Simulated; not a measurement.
Relaxation path of C2H7Si (intended: SMILES [CH2][SiH2]C) (positions of C1 and Si2 exchanged). Calculation: B3LYP (VWN5)/def2-TZVP, unrestricted.

Intended SMILES: [CH2][SiH2]C. Starting geometry, after the exchange:
```xyz
10

C      0.2172    -0.6427    -0.3147
Si     1.6408     0.4828     0.0175
C     -1.3875     0.1996     0.2655
H      2.6359     0.1204     0.1960
H      1.5451     1.5528     0.0459
H      0.0957    -0.9257    -1.7564
H      0.4115    -1.9193     0.3879
H     -1.5446     0.0560     1.3319
H     -2.2563    -0.1959    -0.2553
H     -1.3579     1.2721     0.0818
```
Charge 0, spin multiplicity 2.

Energy above the end point at the optimiser's evaluations (trial steps that it rejected included):

```csv
evaluation,kcal/mol
1,219.04
2,71.50
3,18.95
4,3.89
5,2.27
6,0.40
7,0.11
8,0.72
9,0.02
10,0.39
11,0.00
12,0.00
13,0.01
14,0.00
15,0.00
```

Distances along the way (Å):

| evaluation | C1–H4 | C1–H5 | Si2–C3 | Si2–H6 |
|---|---|---|---|---|
| 1 | 2.59 | 2.59 | 3.05 | 2.74 |
| 3 | 2.87 | 2.85 | 2.84 | 2.45 |
| 6 | 2.85 | 2.80 | 2.88 | 2.48 |
| 9 | 2.81 | 2.80 | 2.89 | 2.45 |
| 12 | 2.80 | 2.80 | 2.89 | 2.45 |
| 15 | 2.80 | 2.80 | 2.89 | 2.45 |

Outcome: the exchange already puts the atoms in the order of the ethylsilyl radical, and the run relaxes to that isomer, SMILES CC[SiH2]; minimum (C1). Another start of this set ends 2.06 kcal/mol lower at this level (the intended structure, SMILES [CH2][SiH2]C; C1). <S²> = 0.75.
